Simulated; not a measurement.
Pu XLIX, 46 electrons, occupied as [Kr] 4d10.

Calculated with a radial shooting solver on a logarithmic mesh with Libxc functionals: scalar-relativistic Kohn-Sham, exchange-only LDA, spin-polarised, spherical densities, point nucleus.

Energy parts (eV):
| part | energy |
|---|---|
| total | -762352.84 |
| kinetic | 914018.76 |
| electron-nucleus | -1832522.74 |
| Hartree | 166366.98 |
| exchange | -10215.84 |

Orbitals (lengths in bohr, moments of r in powers of bohr; <r^-3> diverges for s and p1/2; r(max) is where P^2 peaks):
orbital  occ.  eigenvalue (eV)    r(max)      <r>      <r^2>  <r^-3>
1s          2        -124583.3  0.007802  0.01321  0.0002458       -
2s          2        -25325.34   0.04669  0.05545   0.003664       -
2p          6        -21265.27   0.04017  0.05201   0.003318   52080
3s          2        -8099.791    0.1321   0.1423    0.02318       -
3p          6        -6974.088    0.1353   0.1467    0.02494   12970
3d         10        -6047.500    0.1106   0.1333    0.02069    1410
4s          2        -3528.304    0.2844   0.2914    0.09562       -
4p          6        -3127.989    0.3012   0.3083     0.1076    4140
4d         10        -2763.853    0.2975   0.3085     0.1089   439.7

The highest occupied level is 4d at -2763.9 eV. The density falls to 0.001 e/bohr^3 at r = 0.88 bohr.

Run time: the calculation behind this took 0.25 s of wall time on one thread (processor not recorded).
